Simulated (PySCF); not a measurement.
**How methods differ on the ionisation energy of No(61+)**

No(61+) [Kr] 4d5 [4d3/2^4 4d5/2^1, M_J = 5/2] → No(62+) [Kr] 4d4 [4d3/2^4, M_J = 0], as a difference of total energies. All numbers are calculated (PySCF 2.14, the two-component X2C-1e Hamiltonian, in an uncontracted even-tempered set (16 s from 11 bohr⁻², ratio 2.8; 14 p from 14 bohr⁻², ratio 2.8; 9 d from 14 bohr⁻², ratio 2.8; 3 f from 55 bohr⁻², ratio 3)). Correlated levels: [Ar] 3d10 frozen; the 90 highest virtual spinors dropped. "Screened" scales the spin-orbit matrix elements by Boettger's factors to mimic the two-electron term; Breit and QED terms are absent.

```tsv
method	ionisation energy (eV)
GHF (spin-free)	4101.3
GMP2 (spin-free)	4101.1
GHF (screened spin-orbit)	4043.0
GMP2 (screened spin-orbit)	4042.7
```

Breit and QED terms and the two-electron picture change are absent.

The spin-free rows relax to the high-spin LS determinant and lack the spin-orbit shift.

The labels give the starting determinants; with spin-orbit coupling the two ends relaxed to ⟨J²⟩ = 8.75, ⟨L²⟩ = 7.51, ⟨S²⟩ = 2.85 and ⟨J²⟩ = 0.00, ⟨L²⟩ = 2.77, ⟨S²⟩ = 2.77.

For comparison: 4045 ± 12 eV (theoretical estimate listed by NIST; NIST Atomic Spectra Database, ionization energies).
